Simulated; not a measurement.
Species: Bk I. Configuration: [Rn] 5f8 6d1 7s2 (not the ground configuration). Method: scalar-relativistic Kohn-Sham, PBE, spin-unpolarised, spherical densities, finite nucleus; Fermi nuclear charge, rms radius 5.82 fm (estimated from 0.836 A^(1/3) + 0.57 fm); computed with a radial shooting solver on a logarithmic mesh with Libxc functionals.

Local quantities along the radius. ELF = 1/(1 + alpha^2) is the electron localisation function; alpha = (tau - tau_W)/tau_unif compares the Pauli kinetic energy density with that of the uniform gas; s = |grad rho|/(2 (3 pi^2)^(1/3) rho^(4/3)) is the reduced gradient; r v_xc is r times the local exchange-correlation potential (hartree bohr). tau is taken from the large components.

r (bohr),ELF,alpha,s,r v_xc
0.0006063,1.000,0.01620,1.218,-0.1479
0.0007114,1.000,0.01725,1.118,-0.1562
0.0008349,1.000,0.01850,1.029,-0.1659
0.0009797,1.000,0.02001,0.9527,-0.1772
0.00115,1.000,0.02186,0.8868,-0.1903
0.001349,0.999,0.02416,0.8307,-0.2055
0.001583,0.999,0.02703,0.7839,-0.2228
0.001858,0.999,0.03070,0.7457,-0.2423
0.00218,0.999,0.03544,0.7157,-0.2638
0.002559,0.998,0.04169,0.6933,-0.2873
0.003003,0.997,0.05013,0.6783,-0.3125
0.003524,0.996,0.06178,0.6707,-0.3390
0.004135,0.994,0.07828,0.6703,-0.3664
0.004853,0.990,0.1023,0.6769,-0.3938
0.005695,0.981,0.1384,0.6903,-0.4205
0.006683,0.964,0.1939,0.7094,-0.4454
0.007842,0.927,0.2814,0.7314,-0.4675
0.009203,0.850,0.4196,0.7506,-0.4862
0.0108,0.715,0.6314,0.7551,-0.5012
0.01267,0.540,0.9230,0.7266,-0.5133
0.01487,0.396,1.234,0.6464,-0.5243
0.01745,0.336,1.405,0.5180,-0.5418
0.02048,0.368,1.310,0.3845,-0.5826
0.02404,0.481,1.039,0.3002,-0.6527
0.02821,0.622,0.7789,0.2831,-0.7352
0.0331,0.721,0.6228,0.3173,-0.8101
0.03884,0.745,0.5844,0.3790,-0.8651
0.04558,0.686,0.6760,0.4441,-0.8935
0.05349,0.537,0.9286,0.4754,-0.8971
0.06277,0.384,1.267,0.4199,-0.8931
0.07367,0.360,1.334,0.2871,-0.9296
0.08645,0.485,1.030,0.2024,-1.044
0.1014,0.646,0.7406,0.2287,-1.170
0.119,0.702,0.6509,0.3227,-1.240
0.1397,0.609,0.8021,0.4240,-1.232
0.1639,0.395,1.239,0.4313,-1.170
0.1924,0.319,1.460,0.2667,-1.164
0.2258,0.486,1.029,0.1542,-1.328
0.2649,0.675,0.6939,0.2156,-1.480
0.3109,0.709,0.6409,0.3541,-1.519
0.3649,0.581,0.8499,0.5015,-1.427
0.4282,0.355,1.349,0.5358,-1.274
0.5025,0.322,1.452,0.3611,-1.225
0.5897,0.524,0.9538,0.2706,-1.343
0.692,0.637,0.7549,0.3462,-1.409
0.812,0.573,0.8633,0.4537,-1.377
0.9529,0.454,1.097,0.5110,-1.300
1.118,0.415,1.188,0.5075,-1.247
1.312,0.471,1.060,0.5249,-1.228
1.54,0.523,0.9557,0.6210,-1.189
1.807,0.480,1.040,0.7827,-1.100
2.121,0.343,1.383,0.9590,-0.9767
2.489,0.215,1.913,1.054,-0.8638
2.921,0.187,2.083,1.016,-0.7971
3.427,0.276,1.618,1.001,-0.7825
4.022,0.434,1.141,1.170,-0.7613
4.72,0.503,0.9931,1.559,-0.6858
5.539,0.403,1.218,2.205,-0.5754
6.5,0.192,2.050,3.249,-0.4904
7.628,0.048,4.466,5.058,-0.4210
8.951,0.007,12.08,8.389,-0.3288
10.5,0.001,38.91,14.75,-0.2248
12.33,0.000,140.1,27.32,-0.1378

On this mesh the ELF has minima near r = 0.017, 0.074, 0.19, 0.50, 1.1, 2.9 bohr, which separate the shells, and maxima near 0.039 (0.75), 0.12 (0.70), 0.31 (0.71), 0.69 (0.64), 1.5 (0.52), 4.7 (0.50).

The calculation behind this needed 0.25 s (wall time) on one thread of Arm Neoverse N1. The host was shared, so the time is rough.
